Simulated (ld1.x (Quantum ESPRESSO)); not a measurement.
**Cutoff test, Bk (Z = 97), RRKJ**

* Element: Bk
* Generator: ld1.x (Quantum ESPRESSO) 7.5
* Type: norm-conserving RRKJ (Kleinman–Bylander form)
* Functional: PBE
* Relativity: scalar-relativistic
* Frozen core: [Rn] 5f8
* Valence charge: 3
* Reference configuration: 6d1 7s2 7p0
* Partial waves: 7p (bound, empty): rc 3.60 bohr; 6d (bound): rc 4.10 bohr; 7s (bound): rc 2.75 bohr
* Local potential: the s channel
* Core correction: none
* rho0: 0.01

The pseudo-atom Hamiltonian at the reference potential is diagonalised in spherical Bessel functions j_l(qr) that vanish at 20 bohr, with q² up to the cutoff. All-electron valence levels (Ry): 7p -0.0814, 6d -0.1403, 7s -0.3386.

**Question.** How do the lowest levels (Ry) of each channel move with the cutoff, and are there ghosts?

**Answer.**

```csv
cutoff (Ry),p #1,d #1,d #2,s #1,s #2,f #1,f #2,Σ f·Δε (mRy)
8,-0.0812,-0.1388,0.0513,-0.3360,-0.0041,0.0958,0.2082,6.8
10,-0.0813,-0.1403,0.0512,-0.3375,-0.0043,0.0958,0.2082,2.2
12,-0.0813,-0.1403,0.0512,-0.3379,-0.0043,0.0958,0.2082,1.5
18,-0.0813,-0.1403,0.0512,-0.3383,-0.0044,0.0958,0.2082,0.7
21,-0.0813,-0.1403,0.0512,-0.3385,-0.0044,0.0958,0.2082,0.3
25,-0.0813,-0.1403,0.0512,-0.3385,-0.0044,0.0958,0.2082,0.2
400,-0.0813,-0.1403,0.0512,-0.3386,-0.0044,0.0958,0.2082,0.0
```

Result: no extra level below or beside the all-electron valence levels (p, d, s, f tested); 10 mRy is reached at 8 Ry and 1 mRy at 18 Ry.

Run time: the calculation behind this took 3 s of wall time on one thread (processor not recorded).
